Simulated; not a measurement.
A geometry optimisation was started from the structure below. F2H4O2Si2 (intended: SMILES O[Si](F)(F)O[SiH3]), positions of O1 and Si6 exchanged.

```xyz
10

O     -1.7187     0.2137    -0.2841
Si     1.0010    -0.0612     0.1216
F      0.7557    -0.0718     1.7922
F      0.9348    -1.6410    -0.4708
O     -0.1899     0.9161    -0.6503
Si     2.5539     0.5908    -0.2077
H      3.1833    -0.0132     0.2610
H     -1.7935    -1.1588    -0.8101
H     -2.7764     1.0117    -0.9212
H     -1.9501     0.2137     1.1693
```
Charge 0, spin multiplicity 1.

Task: Describe the outcome of relaxing it with PBE0/def2-TZVP, restricted.

Result: After 84 energy evaluations the energy has fallen by 496.1 kcal/mol and it ends as a complex of F2H2OSi2 + H2O (closest contact O1···H8 1.8 Å), SMILES O.O[Si](F)(F)[SiH]. Against the start: Newly counted as bonds: O1–H9 (1.47 → 0.96 Å), O1–H10 (1.47 → 0.96 Å), O5–H8 (2.63 → 0.98 Å). The end point (C1): minimum of the loosely bound pieces.

Final geometry:
```xyz
10

O     -2.3355     0.3966     0.0413
Si     0.9901    -0.7199    -0.2208
F      0.1878    -0.8431     1.1711
F      1.1480    -2.2371    -0.6823
O      0.0684     0.1182    -1.2545
Si     3.0417     0.4713    -0.2048
H      2.5092     1.2798     0.9750
H     -0.8499     0.3074    -0.9748
H     -2.7393     1.2310     0.2914
H     -2.0202    -0.0043     0.8583
```

Another start of this set ends 99.3 kcal/mol lower at this level (the intended structure, SMILES O[Si](F)(F)O[SiH3]; Cs). Distances between the pieces and their soft modes are only loosely converged. Bonds are judged by distance (1.2 times the sum of covalent radii, 1.32 for bridging hydrogen, 1.5 where pieces are held stiffly; atoms across a flat four-ring of two O, N, S or halogen bridges, and doubly bridged s-block atoms, are not joined).
